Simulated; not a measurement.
Input:

```yaml
crystal:
  periodic: [false, false, false]
  atoms:
    - { symbol: Al, position_ang: [-1.057868, -0.62291, 0.640439] }
    - { symbol: "N", position_ang: [-0.826263, 1.065391, -0.131002] }
    - { symbol: F, position_ang: [-1.337958, -1.945437, -0.349617] }
    - { symbol: F, position_ang: [-1.109961, -0.783167, 2.306858] }
    - { symbol: H, position_ang: [1.428625, 0.546125, -0.298716] }
    - { symbol: Se, position_ang: [2.569076, -0.414441, -0.078743] }
    - { symbol: H, position_ang: [-1.099385, 1.250904, -1.099893] }
    - { symbol: H, position_ang: [-0.9051, 1.918556, 0.429577] }
    - { symbol: H, position_ang: [2.338736, -1.015021, -1.418902] }
basis:
  gaussian: { orbitals: def2-SVP }
hamiltonian:
  xc: revpbe
relax:
  f_tol: 0.03
  max_steps: 50
output:
  orbitals: {}
```

Launched with:

```bash
$ dft run input.yaml --threads 2 --pin off --max-ram 3072MiB --backend cpu --events-out ev --progress --plain --runs-dir out
```

Hardware: 2 threads of Arm Neoverse V1, on a shared host.

Roughly how long does this run take, and how much memory?

50 s, with a peak of 0.15 GiB, for 19 ionic steps.
